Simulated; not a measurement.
The cluster Ge₂C₂⁺, relaxed as a quartet with UKS r2SCAN-D4/def2-SVP, starting from the r2SCAN-D4/def2-SVP geometry of the charge +1 doublet. Force threshold 0.02 eV/Å.

At r2SCAN-D4/def2-SVP a doublet of charge 1 lies 2.24 eV below the quartet, each at its own geometry. The structure comes from a short search, and lower isomers may exist.

Start:

Cartesian coordinates in Å:
```
Ge 0.7121 2.0682 1.2438
Ge -0.7210 -2.0678 -1.2393
C -0.1764 -0.5176 -0.3138
C 0.1853 0.5172 0.3093
```

Question: Estimate the energy that the relaxation releases and the steps that it takes.

Answer: 11.0 kJ/mol, in 6 steps; 40 s on 4 threads of Arm Neoverse V1 on a shared host. No frequencies were taken in this run, so the end may be a saddle point.

Question: Does the start keep its bonding and symmetry?

Answer: By distances, no bond broke or formed. The bond that changes most is Ge2–C3, from 1.89 to 1.79 Å (atoms count from 1). Point group D∞h at the start, D∞h at the end, both within 0.05 Å; within 0.015 Å the end is C∞v.

Question: Predict the relaxed structure.

Answer: 
Cartesian coordinates in Å:
```
Ge 0.7014 2.0290 1.2191
Ge -0.6968 -2.0059 -1.2037
C -0.1846 -0.5353 -0.3225
C 0.1800 0.5122 0.3071
```
Bond lengths: 2 × C–Ge 1.79 to 1.85 Å; 1 × C–C 1.28 Å.
